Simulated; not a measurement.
Results of a calculation; reference values are marked as such.
Rn66+, configuration [Ar] 3d2.

Code: a radial shooting solver on a logarithmic mesh with Libxc functionals. Model: scalar-relativistic Kohn-Sham, exchange-only LDA, spin-polarised, spherical densities, point nucleus; open shells are filled with parallel spins first (spin-orbit coupling, left out, can overturn this in heavy ions).

Energy parts (eV):
total: -510226.03
kinetic: 602191.27
electron-nucleus: -1162528.57
Hartree: 55931.05
exchange: -5819.78

Orbitals (lengths in bohr, moments of r in powers of bohr; r(max) is where P^2 peaks):
orbital	occ.	eigenvalue (eV)	<r^4>	r(max)	<r^2>	<r>
1s up	1	-103741.0	2.779e-07	0.009122	0.0003150	0.01504
1s down	1	-103740.6	2.779e-07	0.009122	0.0003150	0.01504
2s up	1	-22994.51	0.00003803	0.05327	0.004687	0.06286
2s down	1	-22980.88	0.00003797	0.05325	0.004683	0.06283
2p up	3	-20282.22	0.00003226	0.04474	0.004045	0.05754
2p down	3	-20270.72	0.00003220	0.04472	0.004041	0.05751
3s up	1	-8869.118	0.001105	0.1459	0.02737	0.1548
3s down	1	-8852.882	0.001108	0.1460	0.02742	0.1549
3p up	3	-8086.481	0.001182	0.1456	0.02786	0.1552
3p down	3	-8070.442	0.001187	0.1457	0.02791	0.1553
3d up	2	-7463.137	0.0008082	0.1166	0.02206	0.1382
3d down	0	-7443.210	0.0008126	0.1167	0.02211	0.1384
4s up	0	-4607.825	0.01304	0.2953	0.09732	0.2939
4s down	0	-4601.770	0.01309	0.2956	0.09751	0.2942
4p up	0	-4296.489	0.01463	0.3029	0.1024	0.3004
4p down	0	-4290.621	0.01469	0.3033	0.1026	0.3007

The highest occupied level is 3d up at -7463.1 eV. Spin moment in Bohr magnetons: 2.

Time and hardware: the run behind this took 0.15 s on one thread (processor not recorded).
